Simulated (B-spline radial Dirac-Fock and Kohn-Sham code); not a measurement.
X-ray lines that fill the 2s vacancy in Md

System: neutral mendelevium, configuration [Rn] 5f13 7s2.

Calculated with a radial atomic solver, using independent-particle radiative and Coulomb Auger rates from relativistic LDA hole-state orbitals, with Dirac-Fock energies.

```csv
line,multipole,energy (eV),rate (s⁻¹),share (%),tabulated share (%)
L1-L3,E1,7041.8,5.67e+14,9.34,9.41
Lβ4 (L1-M2),E1,21388.3,2.22e+15,36.5,36.6
Lβ3 (L1-M3),E1,22834.7,1.46e+15,24.0,23.8
L1-M4,E2,23505.7,1.25e+14,2.06,2.06
L1-M5,E2,23778.4,1.85e+14,3.04,3.05
Lγ2 (L1-N2),E1,26571.0,6.14e+14,10.1,10.2
Lγ3 (L1-N3),E1,26968.6,4.91e+14,8.08,8.06
L1-N4,E2,27287.4,2.27e+13,0.374,0.384
L1-N5,E2,27357.6,3.68e+13,0.605,0.619
L1-N7,E3,–,6.98e+11,0.0115,–
L1-O2,E1,28007.9,1.64e+14,2.71,2.70
Lγ4 (L1-O3),E1,28109.6,1.34e+14,2.21,2.18
L1-O4,E2,28236.6,4.67e+12,0.0769,–
L1-O5,E2,28251.8,7.62e+12,0.126,–
L1-P2,E1,28358.7,2.78e+13,0.457,–
L1-P3,E1,28374.9,1.95e+13,0.320,–
```

The listed lines hold 100.0 % of the radiative rate. A dash stands for an energy that rests on an unreliable hole state. The radiative width is 4.00 eV in the length form and 4.04 eV in the velocity form; the two differ because the transition energies are not eigenvalue differences of the potential that gave the orbitals. Tabulated shares: Scofield radiative rates as tabulated in xraylib 4.2.
